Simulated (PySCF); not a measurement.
C$_{4}$H$_{10}$O, charge -1, doublet, at the geometry of the source list (a state made from the parent by changing its charge; the spin is typed, not shown lowest) (in this run its highest filled SCF level lies above zero, so its values depend strongly on the basis, on diffuse functions most of all). Base run: PySCF with PBE0/6-31G.

Here is a job for PySCF.
```python
from pyscf import gto, scf, dft

mol = gto.M(
    atom='''
C    -2.190600   -0.095300    0.218000
C    -0.858500   -0.043400   -0.519600
C     0.318500    0.018700    0.448800
C     1.656000    0.070900   -0.280600
O     2.690100    0.126600    0.681200
H    -2.236900   -0.973200    0.857800
H    -3.016900   -0.139200   -0.487100
H    -2.315300    0.787600    0.840100
H    -0.837200    0.833500   -1.170700
H    -0.758800   -0.927800   -1.153100
H     0.236900    0.903200    1.081900
H     0.315200   -0.856800    1.099500
H     1.690000    0.957400   -0.931500
H     1.769200   -0.821900   -0.913700
H     3.538400    0.159800    0.229000
''',
    basis='6-31g',
    charge=-1,
    spin=1,
    verbose=4,
)

mf = dft.UKS(mol)
mf.xc = 'pbe0'
mf.kernel()
mf.analyze()
```

Each row names what was changed in the base input (with any setting that the change needs).

```tsv
change	ΔE vs base (mEh)	fitting functions
base	0.000	-
auxbasis = def2-universal-jfit	0.067	355
exchange = seminumerical (SGX) (with mf = sgx.sgx_fit(mf, auxbasis='def2-universal-jfit'); with mf.with_df.dfj = True)	-0.425	355
auxbasis = def2-tzvp-ri	-0.232	530
auxbasis = cc-pvtz-jkfit	-0.056	695
auxbasis = cc-pvdz-jkfit	-0.123	580
auxbasis = even-tempered beta=3.0	-9.389	301
auxbasis = even-tempered beta=2.0	-5.848	448
auxbasis = cc-pvtz-ri	-0.313	705
only_dfj = on; auxbasis = def2-universal-jfit	-0.428	355
```

A fitting set is made for a task (jfit for Coulomb, jkfit for Coulomb and exchange, ri for correlation) and for a family of orbital bases.

Open shells are given as the SCF converged; they aren't shown to be the lowest states, and a large step between rows can be another state.
